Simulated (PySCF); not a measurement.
Compound: C5H8FNSi.
Geometry (GFN2-xTB, Å), atoms numbered from 1 in this order:
```xyz
16
C5H8FNSi angstrom
C     -2.4086    0.1764   -0.7905
Si    -1.3472   -0.7728    0.4576
N      0.3119   -0.1893    0.3330
C      1.0857    0.4189    1.2895
C      2.3119    0.7063    0.7750
C      2.3237    0.2588   -0.5710
C      1.0908   -0.2706   -0.7772
F      0.5771   -0.8376   -1.8816
H     -2.0562    0.0156   -1.8062
H     -3.4438   -0.1479   -0.7460
H     -2.3876    1.2470   -0.5998
H     -1.3051   -2.2089    0.1792
H     -1.7004   -0.4860    1.8481
H      0.6868    0.5950    2.2675
H      3.1255    1.1818    1.2855
H      3.1280    0.3225   -1.2746
```

The closed-shell ground state was solved at several levels (PySCF, density fitting, gas phase, non-relativistic).

```csv
level,basis functions,HOMO (eV),LUMO (eV),gap (eV),dipole (D)
CAM-B3LYP/def2-SVPD,231,-7.42,1.11,8.53,1.86
PBE0/def2-SVPD,231,-6.13,0.37,6.50,1.85
```

Task: What might PBE0/pcSseg-1 (183 basis functions) give for the same quantities?

Result: HOMO -6.10 eV, LUMO 0.63 eV, gap 6.73 eV, dipole 1.93 D.

Task: Over all these levels, which gives the widest orbital gap and which the narrowest?

Result: CAM-B3LYP/def2-SVPD (range-separated hybrid) has the widest, 8.53 eV, and PBE0/def2-SVPD (global hybrid, 25 % exact exchange) the narrowest, 6.50 eV. The two share the basis. From the narrowest to the widest the HOMO moves by -1.29 eV and the LUMO by +0.74 eV.

Task: How far do the dipole and the HOMO energy spread over the levels?

Result: The dipole runs from 1.85 to 1.93 D (mean 1.88 D) and the HOMO from -7.42 to -6.10 eV.

One conformer stands for the species.

Wall time of the runs with 16 atoms in the input: PBE0/pcSseg-1 NMR shielding, 25 s on one thread of Arm Neoverse V1; TDDFT PBE0/def2-SVPD, 38 s on one thread of Arm Neoverse V1; TDDFT CAM-B3LYP/def2-SVPD, 59 s on one thread (processor not recorded). Each time covers all that its run computed. Some hosts were shared with other jobs.
